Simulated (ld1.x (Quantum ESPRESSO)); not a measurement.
**Pseudopotential generation for iodine (I): ultrasoft, PBE, scalar-relativistic.**

Input for ld1.x (Quantum ESPRESSO) 7.5:

```
&input
   title='I', zed=53., rel=1, dft='PBE', iswitch=3,
   config='[Kr] 4d10 5s2 5p5',
   nld=2, rlderiv=2.55, eminld=-3.0, emaxld=5.0, deld=0.02
 /
 &inputp
   pseudotype=3, tm=.true., lloc=-1, rcloc=2.25,
   nlcc=.false.,
   which_augfun='PSQ', rmatch_augfun=1.00,
   file_pseudopw='I.UPF', file_wfcaegen='ae.wfc', file_wfcncgen='nc.wfc', file_beta='beta', file_chi='chi', file_wfcusgen='us.wfc'
 /
4
5S  1  0   2.00   0.00  1.25  1.60  0.0
5S  1  0   0.00   2.35  1.25  1.60  0.0
5P  2  1   5.00   0.00  1.75  2.35  0.0
5P  2  1   0.00   0.25  1.75  2.35  0.0
 &test
   configts(1)='5s2 5p5'
 /
```

Command:

```bash
ld1.x < I.in > I.out
```

Output (shortened: banner, matrices, multipoles, cross overlaps and the repeated all-electron block are left out):

```
Program LD1 v.7.5
     --------------------------- All-electron run ----------------------------

     I
     scalar relativistic calculation

     atomic number is 53.00
     dft =PBE   lsd =0 sic =0 latt =0  beta=0.20 tr2=1.0E-14
     Exchange-correlation= PBE
                           (   1   4   3   4   0   0   0)
     mesh =1247 r(mesh) =  99.95380 a.u. xmin = -7.00 dx = 0.01250
     1 Ry =  13.60569312 eV, c = 137.03599908

     n l     nl                  e(Ry)          e(Ha)          e(eV)
     1 0     1S 1( 2.00)     -2424.3583     -1212.1792    -32985.0753
     2 0     2S 1( 2.00)      -374.5694      -187.2847     -5096.2757
     2 1     2P 1( 6.00)      -336.1798      -168.0899     -4573.9590
     3 0     3S 1( 2.00)       -75.5998       -37.7999     -1028.5883
     3 1     3P 1( 6.00)       -63.1611       -31.5805      -859.3504
     4 0     4S 1( 2.00)       -13.2735        -6.6367      -180.5947
     4 1     4P 1( 6.00)        -9.3762        -4.6881      -127.5694
     3 2     3D 1(10.00)       -44.5378       -22.2689      -605.9680
     4 2     4D 1(10.00)        -3.6954        -1.8477       -50.2791
     5 0     5S 1( 2.00)        -1.2794        -0.6397       -17.4072
     5 1     5P 1( 5.00)        -0.5208        -0.2604        -7.0858

     final scf error:  6.9E-15 reached in  24 iterations

     Etot =  -14232.800439 Ry,   -7116.400219 Ha, -193647.115053 eV

     Ekin =   14939.887313 Ry,    7469.943657 Ha,  203267.522078 eV
     Encl =  -34438.631382 Ry,  -17219.315691 Ha, -468561.450163 eV
     Eh   =    5627.968328 Ry,    2813.984164 Ha,   76572.409982 eV
     Exc  =    -362.024698 Ry,    -181.012349 Ha,   -4925.596949 eV

     normalization and overlap integrals

     s(1S/1S) =  1.000000  <r> =   0.0272  <r2> =    0.0010  r(max) =   0.0175
     s(2S/2S) =  1.000000  <r> =   0.1172  <r2> =    0.0162  r(max) =   0.0995
     s(2P/2P) =  1.000000  <r> =   0.1025  <r2> =    0.0128  r(max) =   0.0794
     s(3S/3S) =  1.000000  <r> =   0.3141  <r2> =    0.1127  r(max) =   0.2843
     s(3P/3P) =  1.000000  <r> =   0.3121  <r2> =    0.1130  r(max) =   0.2807
     s(4S/4S) =  1.000000  <r> =   0.7400  <r2> =    0.6185  r(max) =   0.6820
     s(4P/4P) =  1.000000  <r> =   0.7920  <r2> =    0.7147  r(max) =   0.7169
     s(3D/3D) =  1.000000  <r> =   0.2886  <r2> =    0.0986  r(max) =   0.2327
     s(4D/4D) =  1.000000  <r> =   0.9213  <r2> =    0.9944  r(max) =   0.7825
     s(5S/5S) =  1.000000  <r> =   1.9657  <r2> =    4.3827  r(max) =   1.6984
     s(5P/5P) =  1.000000  <r> =   2.4752  <r2> =    7.0926  r(max) =   2.0233

     ------------------------ End of All-electron run ------------------------

     --------------------- Generating US pseudopotential ---------------------

      Generating local potential from pseudized AE potential:
      Matching radius rcloc =   2.2500

      Local pseudo, rcloc= 2.236 Estimated cut-off energy=     5.02 Ry
      Wfc-us  5S rcutus= 1.616  Estimated cut-off energy=    16.57 Ry
      Wfc-us  5S rcutus= 1.616  Estimated cut-off energy=    21.96 Ry
      Wfc-us  5P rcutus= 2.351  Estimated cut-off energy=    13.98 Ry
      Wfc-us  5P rcutus= 2.351  Estimated cut-off energy=    15.84 Ry

     Q pseudized with Bessel functions
     Expected ecutrho=     225.6804 due to l1=  1   l2=  1

     ------------------- End of pseudopotential generation -------------------

     Computing logarithmic derivative in   2.54970
     Computing logarithmic derivative in   2.54970
     Computing the partial wave expansion
     R is outside the sphere for l=    0 j= 0.00
     R is outside the sphere for l=    0 j= 0.00
     R is outside the sphere for l=    1 j= 0.00
     R is outside the sphere for l=    1 j= 0.00

     ---------------------- Testing the pseudopotential ----------------------

     I
     scalar relativistic calculation

     atomic number is 53.00   valence charge is  7.00
     dft =PBE   lsd =0 sic =0 latt =0  beta=0.20 tr2=1.0E-14
     mesh =1247 r(mesh) =  99.95380 xmin = -7.00 dx = 0.01250

     n l     nl             e AE (Ry)        e PS (Ry)    De AE-PS (Ry)
     1 0     5S   1( 2.00)       -1.27940       -1.27941        0.00000
     2 1     5P   1( 5.00)       -0.52079       -0.52080        0.00000

     eps = 3.0E-15  iter =  3

     Etot =  -14232.800439 Ry,   -7116.400219 Ha, -193647.115053 eV
     Etotps =   -22.933057 Ry,     -11.466529 Ha,    -312.020138 eV

     Ekin =       7.506646 Ry,       3.753323 Ha,     102.133129 eV
     Encl =     -47.758447 Ry,     -23.879224 Ha,    -649.786776 eV
     Ehrt =      19.076281 Ry,       9.538140 Ha,     259.546022 eV
     Ecxc =      -4.491301 Ry,      -2.245651 Ha,     -61.107269 eV
     Epseu=       2.733764 Ry,       1.366882 Ha,      37.194756 eV

     ---------------------- End of pseudopotential test ----------------------
```

Note: ghost state, extra bound levels that the all-electron valence spectrum of the same l lacks: s at -113.5 eV. A true bound ghost makes a file unfit for plane-wave use.

Generation and configuration tests took about 1.1 s on one core of a shared server CPU.
